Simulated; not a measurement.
Mean bond length (Å) of eight boron compounds: PBE-D3(BJ) beside B3LYP-D3(BJ), computed with an electronic-structure code for isolated molecules in the bases named; differences from unrounded values. The eight are the first of their class met in an unordered collection, after screening for sound electronic states; none was chosen by its value. Each level has its own optimised geometry.

| molecule | basis | B3LYP-D3(BJ) | PBE-D3(BJ) | difference |
|---|---|---|---|---|
| C3H9BO2, SMILES COB(C)CO | def2-SVP | 1.226 | 1.233 | 0.007 |
| C3H7BFN, SMILES C=C(C)B(N)F | def2-SVP | 1.225 | 1.232 | 0.007 |
| C₄H₇BO, SMILES OB(C#C)CC | def2-SVP | 1.233 | 1.240 | 0.007 |
| B(Cl)(Me)(NMe2) (C₃H₉BClN), SMILES CB(Cl)N(C)C | def2-SVP | 1.258 | 1.264 | 0.006 |
| C3H5BFN, SMILES NB1C=C[C@@H]1F | def2-SVP | 1.287 | 1.293 | 0.006 |
| C₂H₄BF₂N, SMILES FB(/C=N/C)F | def2-SVP | 1.261 | 1.269 | 0.008 |
| C₄H₈BN, SMILES CC1=CCB1N | def2-SVP | 1.258 | 1.264 | 0.006 |
| C2H8BN3, SMILES NB1NCCN1 | def2-SVP | 1.231 | 1.237 | 0.006 |

PBE-D3(BJ) lies below B3LYP-D3(BJ) in 0 and above it in 8 of the eight; the mean signed difference is 0.007 and the largest 0.008 Å.
